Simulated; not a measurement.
One change: `C=C(Cl)Br` becomes `C=C(N)Cl`.

PBE0-D4/def2-TZVP geometries, multiplicity 1. Each molecule was computed in one conformer, which needn't be the lowest.

Scalar relativity is left out up to krypton. Spin–orbit coupling is left out; it splits and shifts lone-pair levels of the heavy atoms by tenths of an eV.

```
                                                                                  property  `C=C(Cl)Br`
                                                       HOMO–LUMO gap (PBE/def2-TZVPP) / eV         4.75
                                                        LUMO energy (PBE0/def2-TZVPP) / eV        -0.66
ideal-gas entropy at 298 K and 1 bar (rigid rotor, harmonic PBE0-D4/def2-TZVP) / J/(mol·K)          305
                                                         LUMO energy (PBE/def2-TZVPP) / eV        -1.61
                                                      HOMO–LUMO gap (PBE0/def2-TZVPP) / eV         6.86
                                            size of the dipole moment (PBE/def2-TZVPP) / D         1.12
```

Give the same properties after the change, and the shifts. (Best estimate.)

The program gave:
```tsv
property	`C=C(N)Cl`	shift
HOMO–LUMO gap (PBE/def2-TZVPP) / eV	4.82	0.07
LUMO energy (PBE0/def2-TZVPP) / eV	0.54	1.20
ideal-gas entropy at 298 K and 1 bar (rigid rotor, harmonic PBE0-D4/def2-TZVP) / J/(mol·K)	291	-14
LUMO energy (PBE/def2-TZVPP) / eV	-0.42	1.19
HOMO–LUMO gap (PBE0/def2-TZVPP) / eV	6.96	0.10
size of the dipole moment (PBE/def2-TZVPP) / D	2.11	0.99
```

With PBE0 the HOMO rises by 1.10 eV and the LUMO rises by 1.20 eV, so the gap widens by about 0.10 eV. PBE moves the HOMO by 1.12 eV and ωB97M-V by 1.05 eV. The zero-point energy changes by 70.3 kJ/mol with +6 modes. Dipoles are sizes alone; their direction can turn.

Positive LUMOs are unbound, so they and the gaps depend on the basis.

Wall times of runs on species here (6 to 8 atoms): PBE0-D4/def2-TZVPP single point (2 runs), 1.8 to 2.7 s each; B97M-V/def2-TZVPP single point (2 runs), 4 to 8.5 s each; wB97M-V/def2-TZVPP single point (2 runs), 6 to 11 s each; PBE0-D4/def2-TZVP relaxation (2 runs), 13 to 21 s each; PBE0-D4/def2-TZVP vibrational analysis (2 runs), 54 to 98 s each. They ran on 2 threads of Arm Neoverse V1 (where recorded). Some hosts were shared, and the program was a development build.
